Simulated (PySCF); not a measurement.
**A series of derivatives of [SiH3]C#C[SiH3]**

Parent skeleton `[SiH3:1][C:2]#[C:3][SiH3:4]`; one hydrogen on atom 1 is replaced by X. Hydrogens on one atom are averaged.

- GFN2-xTB geometry
- σ from GIAO-PBE0/pcSseg-1
- run in PySCF 2.14
- in vacuum, no relativistic terms, rapidly exchanging positions averaged, one computed conformer

Scale: TMS for $^{29}$Si (σref 349.16), $^{13}$C (σref 186.93), $^{1}$H (σref 31.72) (reference shieldings calculated alike).

Parent (X = H): Si1 -99.6, C2 114.4, C3 114.4, Si4 -99.6, H(Si1) 4.23, H(Si4) 4.23 ppm. Effects are Δδ = δ(X) − δ(H), positive for deshielding.

(1) Give Δδ (ppm) for X = SCH3, COCH3, CN, Ph, OiPr, CH2F.

(2) Which position responds most, and to which substituents?

Answers

(1) 
```tsv
X	SMILES	Si1	C2	C3	Si4	H(Si1)	H(Si4)
SCH3	CS[SiH2]C#C[SiH3]	+46.7	+1.1	+1.0	+0.5	+0.69	+0.04
COCH3	CC(=O)[SiH2]C#C[SiH3]	+8.9	+2.6	+1.8	+0.6	+0.11	+0.08
CN	N#C[SiH2]C#C[SiH3]	+1.8	-5.6	+4.8	+1.7	+0.48	+0.06
Ph	[SiH3]C#C[SiH2]c1ccccc1	+30.6	+3.5	+0.2	+0.0	+0.88	+0.10
OiPr	CC(C)O[SiH2]C#C[SiH3]	+41.9	+9.0	-2.4	+0.1	+0.73	+0.02
CH2F	FC[SiH2]C#C[SiH3]	+25.2	-0.2	+1.6	+0.5	+0.35	-0.01
```

(2) Si1: from +1.8 ppm with CN to +46.7 ppm with SCH3.

Time and hardware: 7 timed runs behind this (PBE0/pcSseg-1 NMR shielding; inputs of 10 to 20 atoms) took 5.5 to 96 s of wall time each (median 39 s), on one thread of Arm Neoverse N1 (where recorded). Some hosts were shared, so the times are rough.
